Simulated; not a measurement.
N II, configuration [He] 2s1 2p2 3p1 (not the ground configuration). Calculated with a radial shooting solver on a logarithmic mesh with Libxc functionals: scalar-relativistic Kohn-Sham, SCAN, spin-unpolarised, spherical densities, finite nucleus; meta-GGA in the generalised Kohn-Sham scheme; Fermi nuclear charge, rms radius 2.5582 fm.

Normalised radial functions P(r) = r R(r), r in bohr:

```
   r/bohr * 2s (the largest magnitude, 0.958, reaches the edge; | marks zero)
  0.01665                             |   *
  0.01893                             |   *
  0.02134                             |    *
  0.02406                             |    *
  0.02713                             |     *
  0.03059                             |     *
  0.03449                             |      *
  0.03889                             |      *
  0.04384                             |       *
  0.04943                             |        *
  0.05574                             |        *
  0.06284                             |         *
  0.07085                             |          *
  0.07989                             |          *
  0.09007                             |           *
   0.1016                             |           *
   0.1145                             |           *
   0.1301                             |           *
   0.1467                             |           *
   0.1654                             |          *
   0.1865                             |         *
   0.2103                             |       *
   0.2371                             |     *
   0.2674                             |   *
   0.3015                             |*
   0.3399                           * |
   0.3832                        *    |
   0.4321                    *        |
   0.4872                *            |
   0.5493            *                |
   0.6193         *                   |
   0.6983      *                      |
   0.7873   *                         |
   0.8948  *                          |
    1.009  *                          |
    1.138   *                         |
    1.283     *                       |
    1.446        *                    |
     1.63           *                 |
    1.838               *             |
    2.073                  *          |
    2.337                     *       |
    2.635                        *    |
    2.971                          *  |
     3.35                           * |
    3.777                            *|
    4.258                             *
    4.801                             *
    5.413                             *
    6.153                             *
    6.937                             *
    7.822                             *
    8.819                             *
    9.943                             *
    11.21                             *
    12.64                             *
    14.25                             *
```

2s: eigenvalue -42.573 eV, 1 radial node at r = 0.317 bohr, <r> = 1.18 bohr, 90 % of the charge inside 1.84 bohr.

Timing: the calculation behind this took 0.06 s on one thread (processor not recorded).
